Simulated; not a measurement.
Bk X, 88 electrons, occupied as [Hg] 5f6 6p2 (the NIST ground configuration). Calculated with a radial shooting solver on a logarithmic mesh with Libxc functionals: scalar-relativistic Kohn-Sham, exchange-only LDA, spin-polarised, spherical densities, point nucleus; open shells are filled with parallel spins first (spin-orbit coupling, left out, can overturn this in heavy ions).

Unscreened Slater integrals over Kohn-Sham orbitals (hartree). They are taken over the spin-up orbitals.

| integral | value |
|---|---|
| F0(5f,5f) | 0.88932 |
| F2(5f,5f) | 0.45740 |
| F4(5f,5f) | 0.30405 |
| F6(5f,5f) | 0.22521 |
| F0(5f,6p) | 0.70977 |
| F2(5f,6p) | 0.31955 |
| G2(5f,6p) | 0.18500 |
| G4(5f,6p) | 0.14441 |
| F0(5f,6s) | 0.78763 |
| G3(5f,6s) | 0.23695 |
| F0(5f,5d) | 0.99377 |
| F2(5f,5d) | 0.49462 |
| F4(5f,5d) | 0.32570 |
| G1(5f,5d) | 0.60186 |
| G3(5f,5d) | 0.37561 |
| G5(5f,5d) | 0.26952 |
| F0(6p,6p) | 0.62856 |
| F2(6p,6p) | 0.34827 |
| F0(6p,6s) | 0.67097 |
| G1(6p,6s) | 0.42593 |
| F0(6p,5d) | 0.75153 |
| F2(6p,5d) | 0.27261 |
| G1(6p,5d) | 0.080852 |
| G3(6p,5d) | 0.079477 |
| F0(6s,6s) | 0.72962 |
| F0(6s,5d) | 0.84767 |
| G2(6s,5d) | 0.15167 |
| F0(5d,5d) | 1.1521 |
| F2(5d,5d) | 0.61090 |
| F4(5d,5d) | 0.41755 |

Derived for the open shells (J is the average intra-shell exchange parameter used in DFT+U). 5f: F4/F2 = 0.665, F6/F2 = 0.492, J = (286 F2 + 195 F4 + 250 F6)/6435 = 0.03829 hartree. 6p: J = F2/5 = 0.06965 hartree.

The calculation behind this took 0.32 s (wall time) on one thread (processor not recorded).
